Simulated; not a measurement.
Am19+, 76 electrons, occupied as [Xe] 4f14 5d8.

All-electron calculation, scalar-relativistic Kohn-Sham, PBE, spin-unpolarised, spherical densities, point nucleus. Program: a radial shooting solver on a logarithmic mesh with Libxc functionals.

Energy parts (eV):
part                       energy
total                  -823827.45
kinetic                 985195.86
electron-nucleus      -2069734.28
Hartree                 273909.60
exchange-correlation    -13198.64

Orbitals (lengths in bohr, moments of r in powers of bohr; <r^-3> diverges for s and p1/2):
orbital  occ.  eigenvalue (eV)       <r^4>      <r>  <r^-3>  <1/r>
1s          2        -126064.1   1.639e-07  0.01299       -  130.7
2s          2        -24187.91  0.00002210  0.05451       -  30.79
2p          6        -19909.93  0.00002089  0.05131   54570  25.17
3s          2        -6466.649   0.0007778   0.1407       -  11.31
3p          6        -5289.111   0.0009537   0.1458   13420  9.741
3d         10        -4324.005   0.0007390   0.1328    1445  9.002
4s          2        -1967.461     0.01535   0.3033       -  4.952
4p          6        -1582.689     0.02163   0.3280    3607  4.317
4d         10        -1215.229     0.02667   0.3391   357.4  3.903
4f         14        -833.0121     0.02828   0.3310   81.50  3.571
5s          2        -730.5812      0.2408   0.6126       -  2.308
5p          6        -604.3483      0.3698   0.6800   963.8  2.014
5d          8        -473.8977      0.5883   0.7576   86.98  1.756

The highest occupied level is 5d at -473.90 eV. The density falls to 0.001 e/bohr^3 at r = 1.79 bohr.

Time and hardware: the calculation behind this took 0.24 s on one thread (processor not recorded).
